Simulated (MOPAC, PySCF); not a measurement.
C₂H₉F₃OSi₃, SMILES `CO[Si@@H]([SiH2][SiH3])C(F)(F)F` (C–O–Si–Si torsion -180°, O–Si–Si–Si torsion 65°), neutral singlet in the gas phase. 

Cartesian coordinates (Å):
```xyz
18

C     -2.3350    -1.6909    -0.0431
O     -1.0131    -1.2784    -0.3403
Si     0.1102    -0.7561     0.7669
Si     2.0564    -0.2300    -0.4191
Si     1.5989     1.6048    -1.8201
C     -0.5469     0.8851     1.5685
F     -0.7246     1.8568     0.6408
F      0.3215     1.3693     2.4836
F     -1.7374     0.7230     2.1918
H     -2.9482    -0.8490     0.3210
H     -2.3493    -2.4870     0.7237
H     -2.7903    -2.0866    -0.9632
H      0.2435    -1.7100     1.9083
H      3.1435     0.0991     0.5508
H      2.4627    -1.4288    -1.2112
H      0.3092     1.3721    -2.5295
H      2.6905     1.7605    -2.8265
H      1.5085     2.8461    -1.0023
```
Charge 0, multiplicity 1.

All levels are single points at this geometry (B3LYP-D3(BJ)/def2-SVP); Pople sets use spherical d functions. Orbital energies aren't observables, and empty levels follow the basis.

HF/3-21G in PySCF gives HOMO (eV) = -10.76.

Problem. Estimate the HOMO (eV) from each of these levels: B3LYP-D3(BJ)/def2-TZVP in PySCF; B3LYP/6-311+G** in PySCF; B3LYP/6-31G* in PySCF; B3LYP/LANL2DZ in PySCF; PM7 in MOPAC.

Solution. 
```csv
level,HOMO (eV)
B3LYP-D3(BJ)/def2-TZVP in PySCF,-7.95
B3LYP/6-311+G** in PySCF,-8.03
B3LYP/6-31G* in PySCF,-7.72
B3LYP/LANL2DZ in PySCF,-8.05
PM7 in MOPAC,-10.71
```
